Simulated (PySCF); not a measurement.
**Electric properties by functional and basis**

C3H8N2Si.
SMILES: `N(/[H])=C/[SiH2]/C=N/C`

PySCF, dipoles from the SCF density, polarisabilities from static response with core orbitals frozen. One conformer (not necessarily the lowest) at the PBE0-D3(BJ)/def2-SVP geometry, without solvent, vibrations or thermal averaging.

The anisotropy is √(½[(α1 − α2)² + (α2 − α3)² + (α3 − α1)²]).

```json
{"level": "LDA/def2-SVPD", "μ (D)": "2.479", "α (Å³)": "13.50", "anisotropy (Å³)": "7.62"}
{"level": "PBE/def2-SVPD", "μ (D)": "2.363", "α (Å³)": "13.23", "anisotropy (Å³)": "7.44"}
{"level": "B3LYP/def2-SVPD", "μ (D)": "2.490", "α (Å³)": "12.57", "anisotropy (Å³)": "6.59"}
{"level": "PBE0/def2-SVPD", "μ (D)": "2.491", "α (Å³)": "12.45", "anisotropy (Å³)": "6.55"}
{"level": "BHandHLYP/def2-SVPD", "μ (D)": "2.597", "α (Å³)": "11.96", "anisotropy (Å³)": "6.10"}
{"level": "CAM-B3LYP/def2-SVPD", "μ (D)": "2.586", "α (Å³)": "12.21", "anisotropy (Å³)": "6.12"}
{"level": "wB97X-D/def2-SVPD", "μ (D)": "2.575", "α (Å³)": "12.22", "anisotropy (Å³)": "6.12"}
{"level": "LC-wPBE/def2-SVPD", "μ (D)": "2.621", "α (Å³)": "11.84", "anisotropy (Å³)": "5.81"}
{"level": "HF/def2-SVPD", "μ (D)": "2.701", "α (Å³)": "11.49", "anisotropy (Å³)": "5.89"}
{"level": "PBE0/6-31G*", "μ (D)": "2.449", "α (Å³)": "10.36", "anisotropy (Å³)": "6.54"}
{"level": "PBE0/def2-SVP", "μ (D)": "2.431", "α (Å³)": "10.81", "anisotropy (Å³)": "6.48"}
{"level": "PBE0/6-31+G*", "μ (D)": "2.658", "α (Å³)": "11.80", "anisotropy (Å³)": "6.65"}
{"level": "PBE0/aug-cc-pVDZ", "μ (D)": "2.453", "α (Å³)": "12.83", "anisotropy (Å³)": "6.68"}
{"level": "PBE0/def2-TZVP", "μ (D)": "2.441", "α (Å³)": "12.05", "anisotropy (Å³)": "6.65"}
{"level": "PBE0/def2-TZVPD", "μ (D)": "2.452", "α (Å³)": "12.74", "anisotropy (Å³)": "6.65"}
```

The dipole runs from 2.36 D (PBE/def2-SVPD) to 2.70 D (HF/def2-SVPD). No reference polarisability is at hand; against PBE0 in the largest diffuse basis at hand (def2-TZVPD) the other PBE0 rows deviate by 6-31G* -19%, def2-SVP -15%, 6-31+G* -7%, def2-SVPD -2%, aug-cc-pVDZ +1%, def2-TZVP -5%. In one basis (def2-SVPD) the functionals order the polarisability from HF (lowest) to LDA (highest), a spread of 17%. With PBE0 the polarisability is 11.08 Å³ without diffuse functions (mean of 6-31G*, def2-SVP and def2-TZVP) and 12.45 Å³ with them (mean of 6-31+G*, def2-SVPD, aug-cc-pVDZ and def2-TZVPD).

Timing: 15 timed runs behind this (inputs of 14 atoms) took 10 s to 2.2 min of wall time each (median 68 s), on one thread of Arm Neoverse V2. For example: TDDFT PBE0/6-31G*, 10 s; TDDFT PBE0/aug-cc-pVDZ, 28 s; TDDFT PBE0/def2-TZVPD, 55 s; TDDFT wB97X-D/def2-SVPD, 88 s; TDDFT B3LYP/def2-SVPD, 97 s; TDDFT LC-wPBE/def2-SVPD, 2.2 min. This isn't a like-for-like benchmark. The hosts were shared, so the times are rough.
